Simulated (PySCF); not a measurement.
Calculated properties of W(OCMe2)(CO)5, `CC(C)=[O]->[W](<-[C-]#[O+])(<-[C-]#[O+])(<-[C-]#[O+])(<-[C-]#[O+])<-[C-]#[O+]`

Species: W(OCMe2)(CO)5, C8H6O6W (singlet state).
Bonds: W1–O2, W1–C12, W1–C14, W1–C16, W1–C18, W1–C20, O2–C3, C3–C4, C3–C5, C12–O13, C14–O15, C16–O17, C18–O19, C20–O21. Hydrogens: H6, H7, H8 on C4; H9, H10, H11 on C5.

**PBE0-D3(BJ)/def2-SVP geometry optimisation, gas phase, def2 core potentials past Kr (PySCF)**

```yaml
Point_group: C1
Rotational_constants_A_B_C: 0.557, 0.387, 0.374 GHz
```

CAM-B3LYP/def2-SVPD ground state and vertical TDDFT (core frozen in the response) (PySCF):

```yaml
Dipole_moment: 8.11 D
HOMO_energy: -7.14 eV
LUMO_energy: -0.95 eV
HOMO–LUMO_gap: 6.19 eV
Lowest_singlet_excitation: 2.98 eV (417 nm, f = 0.018)
Strongest_line_among_the_10_lowest_singlet_transitions: S9 at 3.87 eV (320 nm, f = 0.079)
Lowest_triplet_excitation_Tamm–Dancoff: 2.49 eV
Static_isotropic_polarisability: 175.8 au
```

**KT2/pcSseg-1 (def2-TZVP on W) ground state and GIAO shieldings (PySCF)**

```yaml
13C_chemical_shifts_computed_TMS_as_zero_by_class: 209.2 (C3), 203.0 (C12), 189.2 (C14/C16/C18/C20), 31.4 (C4/C5) ppm
1H_chemical_shifts_computed_TMS_as_zero_by_class: 2.31 (H6/H7/H8/H9/H10/H11) ppm
```

Monoisotopic mass (most abundant isotopes): 381.9674 u.

S1 lies 3.21 eV below the HOMO–LUMO gap; its leading configuration is HOMO→LUMO, weight 0.82. With B = h/(8π²I), that is 505.379 GHz u Å² over I, the principal moments of inertia are 906.5, 1305.2 and 1351.3 u Å² (most abundant isotopes). 3 of the 10 computed singlets lie in the visible range (750 to 380 nm, 1.65 to 3.26 eV), with an oscillator strength of 0.037 in sum. The rotational constants make it an asymmetric top with κ = (2B − A − C)/(A − C) = -0.9, nearer the prolate limit (−1). The principal polarisabilities are 167.9, 169.6 and 189.9 au; their mean is the isotropic value. The largest Löwdin shares of the HOMO are 0.48 on W1, 0.09 on C12, 0.09 on O13 and 0.05 on C16. In wavenumbers S1 is 24000 cm⁻¹ (1 eV = 8065.54 cm⁻¹).

Atoms past krypton carry effective core potentials; spin–orbit coupling is left out. Atoms bound to W lack the heavy atom's spin–orbit term in their shielding, so their NMR values are less reliable. NMR classes are plain means over equivalent atoms (diastereotopic ones count apart unless rotation or inversion swaps them), as if these changed places fast; in this geometry the members of some classes differ.

Wall time of the runs with 21 atoms in the input: KT2/pcSseg-1 W:def2-TZVP NMR shielding, 73 s; TDDFT CAM-B3LYP/def2-SVPD, 3 min; PBE0-D3(BJ)/def2-SVP geometry optimisation, 8.1 min. They ran on 2 threads of Intel Xeon Platinum 8488C. Each time covers all that its run computed. The hosts were shared, so the times are rough.
